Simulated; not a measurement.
Consider the redistribution: `[SiH3][CH2][AlH][Br]` + `[NH2][AlH][NH2]` → `[NH2][AlH][CH2][SiH3]` + `[NH2][AlH][Br]`.

Isolated molecules relaxed with PBE0-D4/def2-TZVP; ΔE leaves out vibrations. CBS: MP2 limit from def2 TZ/QZ plus the TZ coupled-cluster correction, frozen cores. This one scheme is used for every species. DFT in def2-TZVPP. For Br outer-core shells are correlated without core-valence functions, which leaves a few kJ/mol of doubt a bond. Scalar relativity is left out up to krypton. One conformer a species, not always the lowest.

`[SiH3][CH2][AlH][Br]`:

Z-matrix (Å, degrees):
```
Si
C 1 1.870
H 1 1.491 2 110.0
H 1 1.488 2 112.1 3 120.2
H 1 1.487 2 110.2 3 -118.8
Al 2 1.935 1 113.8 3 55.7
H 2 1.096 1 108.4 3 -65.8
H 2 1.096 1 107.9 3 177.1
Br 6 2.261 2 117.9 1 81.5
H 6 1.577 2 124.7 1 -97.5
```

`[NH2][AlH][NH2]`:

Cartesian coordinates in Å:
```
N 0.978 -1.186 0.269
Al 0.176 0.162 -0.549
N -1.143 1.034 0.245
H 0.765 -1.541 1.186
H 1.733 -1.713 -0.139
H 0.641 0.591 -1.997
H -1.518 0.847 1.161
H -1.631 1.806 -0.177
```

`[NH2][AlH][CH2][SiH3]`:

```xyz
12

N    -0.514    0.147   -2.136
Al   -1.347    0.143   -0.577
C    -0.389   -0.537    0.981
Si    1.334    0.142    1.164
H     0.435   -0.156   -2.285
H    -0.916    0.471   -3.001
H    -2.830    0.700   -0.533
H    -0.316   -1.629    0.896
H    -0.965   -0.326    1.888
H     2.044   -0.370    2.370
H     1.304    1.629    1.258
H     2.158   -0.214   -0.026
```

`[NH2][AlH][Br]`:

Z-matrix (Å, degrees):
```
N
Al 1 1.756
H 1 1.007 2 125.0
H 1 1.007 2 124.3 3 -180.0
Br 2 2.258 1 117.4 3 -0.0
H 2 1.571 1 121.8 3 180.0
```

| level | ΔE (kcal/mol) |
| --- | --- |
| PBE-D4 | -2.5 |
| B2PLYP | -2.1 |
| PBE | -2.3 |
| PBE0 | -2.1 |
| SCS-MP2/def2-TZVPP | -2.0 |
| CCSD/def2-TZVPP | -2.0 |
| SCS-MP2/def2-QZVPP | -1.7 |
| MP2/CBS(def2) | -1.6 |

(1) What does CCSD(T)/CBS give? (Best estimate.)

Largest T1 diagnostic among the species: 0.011.

## Answers

(1) Computed: -1.8 kcal/mol. The listed levels differ from it by -0.7, -0.3, -0.5, -0.3, -0.2, -0.2, 0.1, 0.2 kcal/mol.

CCSD(T)/CBS has its own doubt, a few kJ/mol and more with outer-core shells, so smaller differences from it don't rank the levels.

Wall times of runs on species here (6 to 12 atoms): PBE-D4/def2-TZVPP single point (4 runs), 1.1 to 3.1 s each on 2 to 4 threads; PBE0-D4/def2-TZVPP single point (4 runs), 1.1 to 3.6 s each on 2 to 4 threads; MP2/def2-QZVPP single point (3 runs), 16 to 29 s each on 2 to 4 threads; CCSD(T)/def2-TZVPP single point (4 runs), 9 s to 2.7 min each on 2 to 4 threads; PBE0-D4/def2-TZVP vibrational analysis (3 runs), 34 s to 2.4 min each on 2 to 4 threads; CCSD(T)/def2-QZVPP single point, 8.8 min on 4 threads. They ran on various AMD EPYC, Arm Neoverse and Intel Xeon processors (where recorded). Some hosts were shared with other jobs. The program was a development build.
